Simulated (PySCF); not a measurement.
**A survey of ²⁹Si NMR shifts**

- shieldings: GIAO PBE0/pcSseg-1
- GFN2-xTB structure
- code: PySCF 2.14
- rapidly exchanging positions averaged, one computed conformer, no solvent, non-relativistic

Shieldings were converted by a linear fit to measured shifts: ²⁹Si (scatter 8.9 ppm rms, 25.8 ppm with the 6 outliers that the fit left out vs TMS, solution or neat liquid). A few per cent of atoms miss by over 2 rms, more outside the fitted compound classes.

Problem. Give the ²⁹Si shifts of `CC(C)[SiH2]C[SiH3]`, `C[C@@H](F)C[SiH]1O[SiH2]O[SiH2]O1`, `[SiH3]C(=C=S)CCl`, `N#CCP1(=O)CC[SiH2]CC1`, `O=C/C(=C/C(F)(F)F)[SiH2]O`, `[SiH3][Si]([SiH3])([SiH3])[SiH2]Cl`.

Solution. 
| compound | environment | δ (ppm) |
| --- | --- | --- |
| [CH3:1][CH:2]([CH3:3])[SiH2:4][CH2:5][SiH3:6] | Si4: silicon bonded to 2 C, 2 H | -32.1 |
| [CH3:1][CH:2]([CH3:3])[SiH2:4][CH2:5][SiH3:6] | Si6: silicon bonded to C, 3 H | -67.6 |
| [CH3:1][C@@H:2]([F:3])[CH2:4][SiH:5]1[O:6][SiH2:7][O:8][SiH2:9][O:10]1 | Si5: silicon bonded to C, 2 O, H, in a 6-membered ring | -29.7 |
| [CH3:1][C@@H:2]([F:3])[CH2:4][SiH:5]1[O:6][SiH2:7][O:8][SiH2:9][O:10]1 | Si7: silicon bonded to 2 O, 2 H, in a 6-membered ring | -38.8 |
| [CH3:1][C@@H:2]([F:3])[CH2:4][SiH:5]1[O:6][SiH2:7][O:8][SiH2:9][O:10]1 | Si9: silicon bonded to 2 O, 2 H, in a 6-membered ring | -38.9 |
| [SiH3]C(=C=S)CCl | silicon bonded to C, 3 H | -49.5 |
| N#CCP1(=O)CC[SiH2]CC1 | silicon bonded to 2 C, 2 H, in a 6-membered ring | -45.4 |
| O=C/C(=C/C(F)(F)F)[SiH2]O | silicon bonded to C, O, 2 H | -39.8 |
| [SiH3:1][Si:2]([SiH3:3])([SiH3:4])[SiH2:5][Cl:6] | Si5: silicon bonded to Cl, Si, 2 H | -25.2 |
| [SiH3:1][Si:2]([SiH3:3])([SiH3:4])[SiH2:5][Cl:6] | Si1/3/4: silicon bonded to Si, 3 H (×3) | -97.8 |
| [SiH3:1][Si:2]([SiH3:3])([SiH3:4])[SiH2:5][Cl:6] | Si2: silicon bonded to 4 Si | -132.6 |

Problem. Order these by ²⁹Si shift, lowest first.
A. [SiH3]C(=C=S)CCl
B. C=Cc1nnsc1[SiH3]
C. O=C(CC(Cl)(Cl)Cl)O[SiH3]
D. CC(=O)C[P@@]1(=O)C[C@@H]1[SiH3]

Solution. B (-79.3 ppm, silicon bonded to C, 3 H), D (-67.8 ppm, silicon bonded to C, 3 H), A (-49.5 ppm, silicon bonded to C, 3 H), C (-38.3 ppm, silicon bonded to O, 3 H).

Run times: 10 timed runs behind this (PBE0/pcSseg-1 NMR shielding; inputs of 11 to 22 atoms) needed 18 s to 2.2 min of wall time each (median 58 s), on one thread of various AMD EPYC, Arm Neoverse and Intel Xeon processors (where recorded). Some hosts were shared with other jobs, which can slow a run.
